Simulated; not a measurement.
Born–Oppenheimer molecular dynamics of BF3H2 (6 atoms, charge 0, multiplicity 1). It starts at the highest image of a converged band, a first-order saddle point between two minima.

All numbers below come from RKS revPBE/def2-SVP.

```yaml
ensemble: NVE (velocity Verlet)
time_step: 0.5 fs
steps_asked: 200
starting_velocities_drawn_for: 100 K
seed: 4936
```

Frames 0.5 fs apart, positions in Å, forces in eV/Å.

Velocities at 35.0 fs (Å/ps):

```
B -2.46 19.91 7.00
H -4.44 12.75 1.31
F -2.12 -1.47 -3.42
F 3.43 -1.62 -2.73
F -0.16 -5.89 1.46
H 8.93 -56.97 11.96
```

```xyz
6
Properties=species:S:1:pos:R:3:forces:R:3 time_fs=35.0 energy_less_start_eV=-0.468 T=1005
B -0.002 0.055 0.114 -0.09 0.62 -0.23
H -0.018 0.412 1.309 0.06 -0.15 -0.43
F 1.157 0.113 -0.584 -0.37 0.05 0.22
F -1.164 0.078 -0.582 0.41 -0.01 0.22
F 0.061 -1.821 0.589 -0.02 -0.44 0.05
H 0.137 -1.599 1.500 0.00 -0.07 0.17
6
Properties=species:S:1:pos:R:3:forces:R:3 time_fs=35.5 energy_less_start_eV=-0.476 T=1021
B -0.003 0.065 0.117 -0.02 0.51 -0.38
H -0.020 0.418 1.309 0.06 -0.11 -0.39
F 1.155 0.113 -0.586 -0.42 0.08 0.30
F -1.162 0.077 -0.583 0.40 0.02 0.25
F 0.061 -1.825 0.590 -0.02 -0.43 0.08
H 0.141 -1.628 1.506 0.00 -0.07 0.13
6
Properties=species:S:1:pos:R:3:forces:R:3 time_fs=36.0 energy_less_start_eV=-0.483 T=1034
B -0.004 0.075 0.121 0.05 0.39 -0.54
H -0.022 0.424 1.308 0.06 -0.07 -0.32
F 1.154 0.112 -0.587 -0.47 0.11 0.37
F -1.160 0.076 -0.585 0.38 0.05 0.28
F 0.061 -1.827 0.591 -0.01 -0.41 0.17
H 0.145 -1.656 1.513 0.00 -0.08 0.04
6
Properties=species:S:1:pos:R:3:forces:R:3 time_fs=36.5 energy_less_start_eV=-0.488 T=1044
B -0.006 0.085 0.124 0.11 0.27 -0.72
H -0.024 0.430 1.307 0.06 -0.02 -0.24
F 1.153 0.111 -0.589 -0.52 0.14 0.44
F -1.158 0.076 -0.586 0.36 0.08 0.31
F 0.061 -1.831 0.591 0.00 -0.38 0.29
H 0.150 -1.685 1.519 -0.01 -0.09 -0.09
6
Properties=species:S:1:pos:R:3:forces:R:3 time_fs=37.0 energy_less_start_eV=-0.491 T=1049
B -0.007 0.096 0.127 0.18 0.15 -0.90
H -0.026 0.436 1.305 0.06 0.03 -0.14
F 1.152 0.111 -0.591 -0.56 0.17 0.51
F -1.156 0.075 -0.587 0.34 0.11 0.33
F 0.061 -1.834 0.592 0.01 -0.37 0.43
H 0.154 -1.714 1.526 -0.03 -0.09 -0.23
6
Properties=species:S:1:pos:R:3:forces:R:3 time_fs=37.5 energy_less_start_eV=-0.492 T=1051
B -0.008 0.106 0.130 0.24 0.02 -1.10
H -0.027 0.442 1.302 0.06 0.09 -0.04
F 1.151 0.110 -0.592 -0.60 0.20 0.58
F -1.155 0.074 -0.588 0.32 0.14 0.36
F 0.061 -1.837 0.593 0.02 -0.36 0.58
H 0.159 -1.744 1.531 -0.04 -0.09 -0.38
6
Properties=species:S:1:pos:R:3:forces:R:3 time_fs=38.0 energy_less_start_eV=-0.490 T=1048
B -0.009 0.116 0.133 0.29 -0.10 -1.29
H -0.029 0.448 1.300 0.06 0.14 0.07
F 1.149 0.109 -0.594 -0.64 0.24 0.64
F -1.153 0.073 -0.590 0.29 0.17 0.38
F 0.061 -1.840 0.594 0.04 -0.36 0.71
H 0.163 -1.773 1.536 -0.06 -0.08 -0.51
6
Properties=species:S:1:pos:R:3:forces:R:3 time_fs=38.5 energy_less_start_eV=-0.487 T=1042
B -0.010 0.127 0.135 0.35 -0.22 -1.47
H -0.030 0.454 1.297 0.06 0.19 0.17
F 1.148 0.109 -0.595 -0.66 0.27 0.70
F -1.151 0.072 -0.591 0.27 0.20 0.41
F 0.061 -1.843 0.595 0.05 -0.38 0.81
H 0.167 -1.803 1.540 -0.07 -0.06 -0.61
6
Properties=species:S:1:pos:R:3:forces:R:3 time_fs=39.0 energy_less_start_eV=-0.484 T=1035
B -0.011 0.137 0.137 0.39 -0.33 -1.62
H -0.031 0.461 1.295 0.06 0.23 0.26
F 1.146 0.108 -0.596 -0.68 0.31 0.75
F -1.149 0.072 -0.592 0.24 0.23 0.43
F 0.061 -1.847 0.596 0.06 -0.39 0.86
H 0.171 -1.833 1.542 -0.08 -0.04 -0.67
6
Properties=species:S:1:pos:R:3:forces:R:3 time_fs=39.5 energy_less_start_eV=-0.480 T=1029
B -0.012 0.147 0.139 0.44 -0.43 -1.75
H -0.032 0.468 1.294 0.06 0.27 0.32
F 1.145 0.107 -0.597 -0.69 0.34 0.79
F -1.146 0.071 -0.593 0.21 0.25 0.44
F 0.061 -1.850 0.597 0.06 -0.42 0.87
H 0.175 -1.863 1.543 -0.08 -0.01 -0.68
6
Properties=species:S:1:pos:R:3:forces:R:3 time_fs=40.0 energy_less_start_eV=-0.478 T=1024
B -0.013 0.157 0.140 0.47 -0.52 -1.84
H -0.033 0.476 1.294 0.06 0.29 0.36
F 1.143 0.107 -0.598 -0.70 0.37 0.83
F -1.144 0.070 -0.594 0.18 0.28 0.46
F 0.060 -1.853 0.599 0.06 -0.44 0.83
H 0.179 -1.893 1.542 -0.07 0.02 -0.64
6
Properties=species:S:1:pos:R:3:forces:R:3 time_fs=40.5 energy_less_start_eV=-0.476 T=1020
B -0.013 0.167 0.141 0.50 -0.60 -1.88
H -0.033 0.485 1.294 0.06 0.31 0.36
F 1.141 0.106 -0.599 -0.69 0.40 0.86
F -1.142 0.070 -0.595 0.15 0.31 0.47
F 0.060 -1.857 0.600 0.05 -0.45 0.74
H 0.182 -1.923 1.539 -0.07 0.04 -0.55
```

Of the whole run (100 fs, mean temperature of the second half 972 K): The conserved energy stayed within 0.026 meV per atom of its start (net change -0.0043 meV per atom), so the integration is sound. The system heated up, since it started high on the potential surface and ran downhill. A run of 0.1 ps of so small a system gives no equilibrium averages. The orbitals stay closed-shell, which can raise the energy where a bond breaks towards radicals; this wasn't checked here.

Time of the run: 3.4 min on 1 thread of Arm Neoverse V2, with other jobs on the host, peak memory 0.1 GiB.
